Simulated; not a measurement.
NiBr2(IH)2 (C₆H₈Br₂N₄Ni), 21 atoms. Hardware: 2 threads of AMD EPYC 7R13 on a shared host and a share (18 GiB) of an NVIDIA H100 80GB HBM3.

Correlated methods freeze 33 core orbitals; core or outer-core shells of Br, Ni are correlated, in sets that lack core-valence functions. Single mean-field runs in def2-TZVP are fitted with def2-universal-jkfit.

Task: How many basis functions does each of these runs have, and roughly what does it cost? r2SCAN-D4/def2-TZVP, charge 0 triplet, energy, from earlier orbitals; PBE-D4/def2-SVP, charge 0 triplet, relaxation, 9 steps; MP2/def2-TZVP, charge 0 triplet, energy, from earlier orbitals; PBE0-D4/def2-TZVP, charge 0 triplet, energy, from earlier orbitals; revPBE-D4/def2-TZVP, charge 0 triplet, energy, from earlier orbitals; PBE-D4/def2-SVP, charge 0 triplet, energy, from earlier orbitals; HF/STO-3G, charge 0 triplet, energy; PBE-D4/def2-TZVP, charge 0 triplet, energy and forces, from earlier orbitals; RPA@PBE/def2-TZVP, charge 0 triplet, energy, from earlier orbitals; PBE-D4/def2-SVP, charge 0 triplet, energy with a search over starts; PBE0-D4/def2-SVP, charge 0 triplet, energy, from earlier orbitals.

Result: Other jobs shared the machine, so times can vary by a factor of up to 3.

| run | functions | fitting or Cholesky vectors | wall time | peak host memory (GiB) |
| --- | --- | --- | --- | --- |
| HF/STO-3G, charge 0 triplet, energy | 112 | 1355 | 1.9 s | 0.79 |
| PBE-D4/def2-SVP, charge 0 triplet, energy, from earlier orbitals | 275 | 3182 | 3.2 s | 1 |
| revPBE-D4/def2-TZVP, charge 0 triplet, energy, from earlier orbitals | 499 | 1698 | 3.7 s | 1.1 |
| PBE0-D4/def2-SVP, charge 0 triplet, energy, from earlier orbitals | 275 | 2812 | 4.3 s | 1 |
| r2SCAN-D4/def2-TZVP, charge 0 triplet, energy, from earlier orbitals | 499 | 1698 | 5.5 s | 1.2 |
| MP2/def2-TZVP, charge 0 triplet, energy, from earlier orbitals | 499 | 3486 | 6 s | 1.1 |
| PBE-D4/def2-TZVP, charge 0 triplet, energy and forces, from earlier orbitals | 499 | 1698 | 6 s | 1.1 |
| PBE0-D4/def2-TZVP, charge 0 triplet, energy, from earlier orbitals | 499 | 1698 | 6 s | 1.1 |
| RPA@PBE/def2-TZVP, charge 0 triplet, energy, from earlier orbitals | 499 | 3486 | 9 s | 3 |
| PBE-D4/def2-SVP, charge 0 triplet, energy with a search over starts | 275 | 3182 | 10 s | 1 |
| PBE-D4/def2-SVP, charge 0 triplet, relaxation, 9 steps | 275 | 3182 | 23 s | 0.98 |
